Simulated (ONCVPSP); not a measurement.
uranium (U), ONCV: configuration errors across variants

uranium (U), optimised norm-conserving Vanderbilt (ONCV), made with ONCVPSP 4.0.1 (PBEsol, fully relativistic). Core [Xe] 4f14 5d10, reference 5f3 6s2 6p6 6d2 7s1. Waves: 6s+7s: rc 2.20 bohr, ncon 4, nbas 8, qcut 5.2 1/bohr, 2 projectors; 6p: rc 2.50 bohr, ncon 4, nbas 9, qcut 5.7 1/bohr, 1 projector; 6d: rc 4.00 bohr, ncon 4, nbas 9, qcut 4.2 1/bohr, 2 projectors, debl 3.9 Ha; 5f: rc 2.05 bohr, ncon 4, nbas 9, qcut 7.8 1/bohr, 2 projectors, debl 0.7 Ha. Local part: polynomial inside 1.50 bohr (lpopt 4, dvloc0 1 Ha). Core correction: Teter function, fcfact 2.25, rcfact 1.65.

Open shells are filled in proportion to 2j + 1.

All-electron excitation energies from the reference (eV): (1) 5f3 6s2 6p6 6d1 7s2 -1.979; (2) 5f3 6s2 6p6 6d1 7s1 4.776; (3) 5f3 6s2 6p6 6d1 7s0 16.812; (4) 5f3 6s2 6p6 6d0 7s2 7p1 -0.420.

Errors AE − PS in meV (a dash: test not solved or not reliable):

```
      change   (1)   (2)   (3)  (4)  bound ghosts  GHOST(+) flags above zero
        base  -6.0  -3.8  -8.0  +79          none                    s, d3/2
 f: qcut 5.2  -5.1  -2.4  -6.4  +85          none                    s, d3/2
 f: qcut 5.9  -5.4  -2.9  -7.0  +82          none                    s, d3/2
 f: qcut 6.8  -5.7  -3.4  -7.6  +81          none                    s, d3/2
 f: qcut 8.2  -6.1  -3.9  -8.2  +79          none                    s, d3/2
 f: qcut 9.2  -6.2  -4.2  -8.4  +78          none                    s, d3/2
f: qcut 10.7  -6.4  -4.5  -8.9  +77          none                    s, d3/2
```

Question: Give the same row for: f: qcut 11.7.

Answer: -6.4, -4.6, -9.0, +76; bound ghosts: none; GHOST(+) flags above zero: s, d3/2.

Time and hardware: 7 timed runs behind this took 8.4 to 9 s of wall time each (median 8.7 s), on one thread (processor not recorded).
